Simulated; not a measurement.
Reactions of C$_{2}$H$_{8}$AlN (`C[N](C)[AlH2]`).

Program: an electronic-structure code. Geometries: PBE0-D4/def2-TZVP. ΔE: electronic, gas phase. CBS: MP2 limit from def2 TZ/QZ plus the TZ coupled-cluster correction, frozen cores. This one scheme is used for every species. Functionals use def2-TZVPP. Elements past krypton have def2 core potentials. For Br, Ge, In, Te outer-core shells are correlated without core-valence functions, which leaves a few kJ/mol of doubt a bond. Scalar relativity is left out up to krypton. One conformer a species, not always the lowest. Close contacts that the SMILES don't draw, and that count in the energies: O···B 1.68 Å in `BCO`.

```tsv
reaction	CCSD(T)/CBS(def2) (kcal/mol)
`C[N](C)[AlH2]` + `BCO` → `OC[BH][AlH2]` + dimethylamine	?
`C[N](C)[AlH2]` + HBr → `[AlH2][Br]` + dimethylamine	-17.1
`C[N](C)[AlH2]` + `[CH3][AlH][SiH3]` → `[CH3][AlH][SiH2][AlH2]` + dimethylamine	?
`C[N](C)[AlH2]` + `[NH2][AlH][SiH3]` → `[NH2][AlH][AlH2]` + `CN(C)[SiH3]`	?
`C[N](C)[AlH2]` + `[OH][In]([OH])[Br]` → `C[O][In]([OH])[Br]` + `C[NH][AlH2]`	8.1
`C[N](C)[AlH2]` + `SB1OC[Te]1` → `C[N](C)[AlH][SH]` + `B1OC[Te]1`	-12.2
`C[N](C)[AlH2]` + `C=CCO` → `C=CC[O][AlH2]` + dimethylamine	-9.3
`C[N](C)[AlH2]` + `C=C(O)C=N` → `C=C(C=N)OC` + `C[NH][AlH2]`	12.0
`C[N](C)[AlH2]` + `F[SiH]([SiH3])C[SiH3]` → `F[SiH]([SiH3])[CH2][AlH2]` + `CN(C)[SiH3]`	9.3
`C[N](C)[AlH2]` + `[NH2][GeH]([F])[Cl]` → `C[NH][GeH]([F])[Cl]` + `C[NH][AlH2]`	3.1
```

Problem. Fill in the missing values. (Estimate.)

Solution. The program gave: `C[N](C)[AlH2]` + `BCO` → `OC[BH][AlH2]` + dimethylamine: +31.4 kcal/mol; `C[N](C)[AlH2]` + `[CH3][AlH][SiH3]` → `[CH3][AlH][SiH2][AlH2]` + dimethylamine: +18.4 kcal/mol; `C[N](C)[AlH2]` + `[NH2][AlH][SiH3]` → `[NH2][AlH][AlH2]` + `CN(C)[SiH3]`: +14.7 kcal/mol.

Largest T1 diagnostic: 0.015, for `C[O][In]([OH])[Br]`.

Wall-clock times of runs on species here (2 to 14 atoms): PBE0-D4/def2-TZVPP single point (25 runs), 0.5 to 16 s each on 2 to 4 threads, plus one NVIDIA H100 GPU for 2 of the runs; PBE0-D4/def2-TZVP vibrational analysis (18 runs), 3.5 s to 5.2 min each on 2 to 4 threads, plus one NVIDIA H100 GPU for one of the runs. They ran on various AMD EPYC, Arm Neoverse and Intel Xeon processors (where recorded). Some hosts and some GPUs were shared with other jobs. The program was a development build.
